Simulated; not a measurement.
## Nudged elastic band run: C₂H₇BFNSi

input.yaml

```yaml
crystal:
  periodic: [false, false, false]
  atoms:
    - { symbol: C, position_ang: [-2.2723, 0.326207, -0.327428] }
    - { symbol: C, position_ang: [-0.998714, 0.621188, -0.568403] }
    - { symbol: B, position_ang: [0.219987, -0.255703, -0.07152] }
    - { symbol: "N", position_ang: [0.112986, -1.645822, -0.030111] }
    - { symbol: Si, position_ang: [1.980326, 0.616212, 0.49871] }
    - { symbol: F, position_ang: [1.685711, 1.948676, 1.380136] }
    - { symbol: H, position_ang: [-2.564229, -0.567901, 0.214611] }
    - { symbol: H, position_ang: [-3.085929, 0.971937, -0.639894] }
    - { symbol: H, position_ang: [-0.798338, 1.558592, -1.082406] }
    - { symbol: H, position_ang: [-0.697724, -2.132867, -0.356941] }
    - { symbol: H, position_ang: [0.821563, -2.253172, 0.325925] }
    - { symbol: H, position_ang: [2.794473, 1.054104, -0.661986] }
    - { symbol: H, position_ang: [2.822589, -0.276154, 1.334306] }
basis:
  gaussian: { orbitals: def2-SVP }
hamiltonian:
  xc: hf
neb:
  order_check: false
  images: 5
  f_tol: 0.03
  max_iterations: 60
  final_atoms:
    - { symbol: C, position_ang: [-2.14803928, 0.31402545, -0.7840485] }
    - { symbol: C, position_ang: [-1.11833529, 0.64456892, -0.01088977] }
    - { symbol: B, position_ang: [0.15880926, -0.26338003, 0.20493449] }
    - { symbol: "N", position_ang: [0.03337759, -1.64920842, 0.29179779] }
    - { symbol: Si, position_ang: [2.00795546, 0.60445077, 0.31075089] }
    - { symbol: F, position_ang: [1.88152057, 2.00755062, 1.12382857] }
    - { symbol: H, position_ang: [-2.19393664, -0.63454066, -1.30995613] }
    - { symbol: H, position_ang: [-2.98713409, 0.98163097, -0.94719314] }
    - { symbol: H, position_ang: [-1.13609909, 1.62993573, 0.44923882] }
    - { symbol: H, position_ang: [-0.85530789, -2.10916395, 0.27405411] }
    - { symbol: H, position_ang: [0.8007123, -2.27766527, 0.40952035] }
    - { symbol: H, position_ang: [2.56302133, 0.93688235, -1.02373172] }
    - { symbol: H, position_ang: [3.01385677, -0.21978949, 1.02669324] }
  initial_path:
    images:
      - { positions_ang: [[-2.2723, 0.326207, -0.327428], [-0.998714, 0.621188, -0.568403], [0.219987, -0.255703, -0.07152], [0.112986, -1.645822, -0.030111], [1.980326, 0.616212, 0.49871], [1.685711, 1.948676, 1.380136], [-2.564229, -0.567901, 0.214611], [-3.085929, 0.971937, -0.639894], [-0.798338, 1.558592, -1.082406], [-0.697724, -2.132867, -0.356941], [0.821563, -2.253172, 0.325925], [2.794473, 1.054104, -0.661986], [2.822589, -0.276154, 1.334306]] }
      - { positions_ang: [[-2.23832579, 0.28782675, -0.40319465], [-0.99431174, 0.65323083, -0.5056592], [0.2054093, -0.23902973, -0.03122267], [0.09731896, -1.65977306, 0.07553215], [1.97532764, 0.60516013, 0.44329995], [1.74100142, 1.89416697, 1.4365018], [-2.52189348, -0.64184032, 0.00606413], [-3.04828092, 0.9651773, -0.71785104], [-0.79301576, 1.63601674, -0.88585677], [-0.70254878, -2.11893522, -0.33178734], [0.78340001, -2.19930283, 0.52371721], [2.67826392, 1.10697866, -0.73599023], [2.83805621, -0.32437923, 1.14144566]] }
      - { positions_ang: [[-2.20435159, 0.24944649, -0.47896129], [-0.98990949, 0.68527366, -0.4429154], [0.19083159, -0.22235646, 0.00907466], [0.08165192, -1.67372411, 0.18117531], [1.97032928, 0.59410826, 0.38788989], [1.79629184, 1.83965794, 1.4928676], [-2.47955796, -0.71577964, -0.20248274], [-3.01063283, 0.95841761, -0.79580809], [-0.78769351, 1.71344149, -0.68930754], [-0.70737357, -2.10500343, -0.30663369], [0.74523703, -2.14543366, 0.72150943], [2.56205485, 1.15985332, -0.80999447], [2.85352343, -0.37260446, 0.94858533]] }
      - { positions_ang: [[-2.17037738, 0.21106624, -0.55472794], [-0.98550723, 0.71731649, -0.38017161], [0.17625389, -0.2056832, 0.04937199], [0.06598489, -1.68767517, 0.28681846], [1.96533093, 0.58305639, 0.33247984], [1.85158227, 1.78514891, 1.5492334], [-2.43722243, -0.78971896, -0.41102961], [-2.97298475, 0.95165791, -0.87376513], [-0.78237127, 1.79086623, -0.49275831], [-0.71219835, -2.09107165, -0.28148003], [0.70707404, -2.09156449, 0.91930164], [2.44584577, 1.21272798, -0.8839987], [2.86899064, -0.42082968, 0.75572499]] }
      - { positions_ang: [[-2.16293135, 0.24538598, -0.63116813], [-1.02978325, 0.6930673, -0.25707766], [0.17043901, -0.22491547, 0.10122616], [0.05511579, -1.67485292, 0.28847824], [1.97953911, 0.59018785, 0.32523686], [1.8615617, 1.85928281, 1.40743179], [-2.35612717, -0.73799286, -0.71067178], [-2.97770119, 0.96164893, -0.89824113], [-0.90028054, 1.73722273, -0.17875927], [-0.75990153, -2.09710242, -0.09630198], [0.73828679, -2.15359808, 0.74937454], [2.48490429, 1.12077943, -0.93057637], [2.91727935, -0.35381628, 0.84604774]] }
      - { positions_ang: [[-2.15548532, 0.27970572, -0.70760831], [-1.07405927, 0.66881811, -0.13398372], [0.16462414, -0.24414775, 0.15308032], [0.04424669, -1.66203067, 0.29013802], [1.99374728, 0.59731931, 0.31799388], [1.87154114, 1.93341671, 1.26563018], [-2.27503191, -0.68626676, -1.01031396], [-2.98241764, 0.97163995, -0.92271713], [-1.01818982, 1.68357923, 0.13523978], [-0.80760471, -2.10313318, 0.08887606], [0.76949954, -2.21563168, 0.57944745], [2.52396281, 1.02883089, -0.97715405], [2.96556806, -0.28680289, 0.93637049]] }
      - { positions_ang: [[-2.14803928, 0.31402545, -0.7840485], [-1.11833529, 0.64456892, -0.01088977], [0.15880926, -0.26338003, 0.20493449], [0.03337759, -1.64920842, 0.29179779], [2.00795546, 0.60445077, 0.31075089], [1.88152057, 2.00755062, 1.12382857], [-2.19393664, -0.63454066, -1.30995613], [-2.98713409, 0.98163097, -0.94719314], [-1.13609909, 1.62993573, 0.44923882], [-0.85530789, -2.10916395, 0.27405411], [0.8007123, -2.27766527, 0.40952035], [2.56302133, 0.93688235, -1.02373172], [3.01385677, -0.21978949, 1.02669324]] }
```

Command:

```bash
$ dft run input.yaml --threads 2 --pin off --max-ram 3072MiB --backend cpu --events-out ev --progress --plain --runs-dir out
```

Output, in part (warnings, iteration lines, the closing report on the highest movable image, with atoms numbered from 0):

```
NEB end point (image 0): max|allowed force component| = 6.324e-3 eV/Å (the criterion of neb.relax_end_points is 1.000e-2)
NEB end point (image 6): max|allowed force component| = 9.701e-3 eV/Å (the criterion of neb.relax_end_points is 1.000e-2)
NEB iter   1: max|band force component| = 4.994e0 eV/Å  barrier→ = 1.2078 eV  barrier← = 1.2196 eV  Δτ_max = 0.1999 Å  (256 SCF iters)
NEB iter   2: max|band force component| = 3.070e0 eV/Å  barrier→ = 0.3279 eV  barrier← = 0.3397 eV  Δτ_max = 0.1949 Å  (170 SCF iters)
NEB iter   3: max|band force component| = 1.210e0 eV/Å  barrier→ = 0.1393 eV  barrier← = 0.1510 eV  Δτ_max = 0.1286 Å  (171 SCF iters)
NEB iter   4: max|band force component| = 6.755e-1 eV/Å  barrier→ = 0.0488 eV  barrier← = 0.0606 eV  Δτ_max = 0.0480 Å  (171 SCF iters)
NEB iter   5: max|band force component| = 4.753e-1 eV/Å  barrier→ = 0.0334 eV  barrier← = 0.0452 eV  CI = image 3  Δτ_max = 0.0550 Å  (173 SCF iters)
NEB iter   6: max|band force component| = 1.554e-1 eV/Å  barrier→ = 0.0271 eV  barrier← = 0.0388 eV  CI = image 3  Δτ_max = 0.0116 Å  (172 SCF iters)
NEB iter   7: max|band force component| = 5.340e-2 eV/Å  barrier→ = 0.0257 eV  barrier← = 0.0374 eV  CI = image 3  Δτ_max = 0.0261 Å  (136 SCF iters)
NEB iter   8: max|band force component| = 2.703e-2 eV/Å  barrier→ = 0.0253 eV  barrier← = 0.0371 eV  CI = image 3  Δτ_max = 0.0000 Å  (329 SCF iters)
Total energy: -14887.52696852 eV, -547.1065249649 hartree
Atom 0 at    -2.268572     0.259277    -0.596364 Å, force     0.007554     0.006878    -0.001893 eV/Å
Atom 1 at    -1.028414     0.684412    -0.377104 Å, force     0.000585    -0.016294     0.010289 eV/Å
Atom 2 at     0.190434    -0.228256     0.066518 Å, force    -0.003607     0.006281     0.006527 eV/Å
Atom 3 at     0.050080    -1.606541     0.230793 Å, force     0.015110    -0.020829     0.007899 eV/Å
Atom 4 at     2.031485     0.604548     0.390472 Å, force     0.007779     0.011391    -0.007508 eV/Å
Atom 5 at     1.905200     1.813374     1.470670 Å, force    -0.004799    -0.002852    -0.004174 eV/Å
Atom 6 at    -2.558614    -0.780938    -0.488565 Å, force     0.006058    -0.003480     0.000967 eV/Å
Atom 7 at    -3.065626     0.931068    -0.895373 Å, force    -0.006571     0.007569     0.000700 eV/Å
Atom 8 at    -0.850683     1.748938    -0.508074 Å, force    -0.004223     0.003846    -0.001851 eV/Å
Atom 9 at    -0.808738    -2.097672     0.086789 Å, force    -0.019218     0.004159    -0.011730 eV/Å
Atom 10 at     0.791056    -2.205770     0.529744 Å, force     0.006607     0.011217    -0.005149 eV/Å
Atom 11 at     2.615812     1.204069    -0.834135 Å, force     0.001468    -0.008611    -0.003644 eV/Å
Atom 12 at     3.016981    -0.361212     0.939628 Å, force    -0.006743     0.000727     0.009566 eV/Å
Dipole moment:    -0.326326    -0.650005    -0.232843 e Å
```

It converged. A vibrational analysis at the climbing image gives one clearly imaginary mode, 91i cm⁻¹: a first-order saddle point.

Final band (atoms are numbered from 1 in the order of the input):

| image | path coordinate (Å) | energy (kJ/mol) | height of N4 over the plane of its neighbours (Å) |
| --- | --- | --- | --- |
| 0 | 0.00 | 0.0 | 0.00 |
| 1 | 0.46 | 0.6 | 0.00 |
| 2 | 0.92 | 1.8 | -0.01 |
| 3 | 1.38 | 2.4 | -0.01 |
| 4 | 1.91 | 1.4 | -0.01 |
| 5 | 2.43 | -0.4 | -0.01 |
| 6 | 2.96 | -1.1 | -0.01 |

Run time: 85 s on 2 threads of Arm Neoverse V1 (shared host), peak memory 0.28 GiB.
